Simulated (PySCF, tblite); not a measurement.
Isomers of C8H9O (doublet state). All values are computed: GFN2-xTB (tblite) harmonic vibrations without scaling, gas phase. Errors from tens to a few hundred cm⁻¹ against measured bands are possible. One conformer each. Open shells enter through the occupations alone, without spin polarisation, and single modes of such species can be off by tens of per cent.

Electronic energies: B3LYP/pcH-1 single points on the GFN2-xTB geometries (PySCF, gas phase).

```csv
SMILES,"electronic energy, lowest = 0 (kJ/mol)"
O=C1C=C[C@@H]([C]2CC2)C1,148.6
[CH2]c1ccc(C(=C)C)o1,0.0
CC(=O)C1=[C]CC=CC1,101.8
C=C1C=C[CH][C@@H]1C(C)=O,4.7
C#CC#CC[C@H](O)[CH]C,314.8
C1=CC[C]2CCOC2=C1,1.8
C/C=C1\C=C(C=O)[C]1C,135.8
[CH2]c1ccc(CC=C)o1,39.2
```

Task: How do GFN2-xTB zero-point energies change the relative energies?

Result: 
```tsv
SMILES	ZPE (kJ/mol)	of it from modes above 1550 cm⁻¹	electronic (kJ/mol)	with ZPE, lowest = 0 (kJ/mol)	lowest mode (cm⁻¹)	rings
[CH2]c1ccc(C(=C)C)o1	373.2	186.7	0.0	0.0	72	1
C1=CC[C]2CCOC2=C1	381.1	169.1	1.8	9.7	86	2
C=C1C=C[CH][C@@H]1C(C)=O	371.5	185.9	4.7	3.0	14i	1
[CH2]c1ccc(CC=C)o1	373.0	177.4	39.2	39.0	16	1
CC(=O)C1=[C]CC=CC1	373.2	192.1	101.8	101.9	38	1
C/C=C1\C=C(C=O)[C]1C	365.4	182.2	135.8	128.0	63	1
O=C1C=C[C@@H]([C]2CC2)C1	375.5	183.3	148.6	150.9	32	2
C#CC#CC[C@H](O)[CH]C	359.3	193.1	314.8	300.9	30	0
```

The zero-point energies span 21.8 kJ/mol, from `C#CC#CC[C@H](O)[CH]C` to `C1=CC[C]2CCOC2=C1`. Slightly imaginary modes are left out of the zero-point energy: `C=C1C=C[CH][C@@H]1C(C)=O` 14.3i cm⁻¹. The lowest isomer stays, but the order above it changes.

Task: And how do the electronic energies of GFN2-xTB itself compare?

Result: `[CH2]c1ccc(C(=C)C)o1` 51.5; `C1=CC[C]2CCOC2=C1` 0.0; `C=C1C=C[CH][C@@H]1C(C)=O` 91.4; `[CH2]c1ccc(CC=C)o1` 92.3; `CC(=O)C1=[C]CC=CC1` 206.2; `C/C=C1\C=C(C=O)[C]1C` 240.2; `O=C1C=C[C@@H]([C]2CC2)C1` 213.5; `C#CC#CC[C@H](O)[CH]C` 413.7 kJ/mol, lowest = 0. Against the energies above, taken from the same isomer `[CH2]c1ccc(C(=C)C)o1`, the largest difference is 53.3 kJ/mol.

Task: What do entropy and thermal enthalpy add at 298.15 K and 1 bar (rigid rotor, harmonic oscillator, one conformer each)?

Result: 
```csv
SMILES,point group,symmetry number,S (J/(mol K)),H − H(0) (kJ/mol),ZPE + H − H(0) − TS (kJ/mol)
[CH2]c1ccc(C(=C)C)o1,Cs,1,386.9,25.78,283.6
C1=CC[C]2CCOC2=C1,Cs,1,363.6,22.31,295.0
CC(=O)C1=[C]CC=CC1,C1,1,408.0,26.81,278.4
C/C=C1\C=C(C=O)[C]1C,Cs,1,424.0,29.86,268.8
O=C1C=C[C@@H]([C]2CC2)C1,C1,1,392.2,24.68,283.3
C#CC#CC[C@H](O)[CH]C,C1,1,450.8,32.84,257.7
```

S holds R ln(2S + 1) for the spin.

Not tabulated: `C=C1C=C[CH][C@@H]1C(C)=O` (lowest mode only 14i cm⁻¹); `[CH2]c1ccc(CC=C)o1` (lowest mode only 16 cm⁻¹).

Wall time of the runs with 18 atoms in the input: PySCF (8 runs), 1.7 to 3.1 min each. They ran on one thread of various AMD EPYC, Arm Neoverse and Intel Xeon processors. The hosts were shared, so the times are rough.
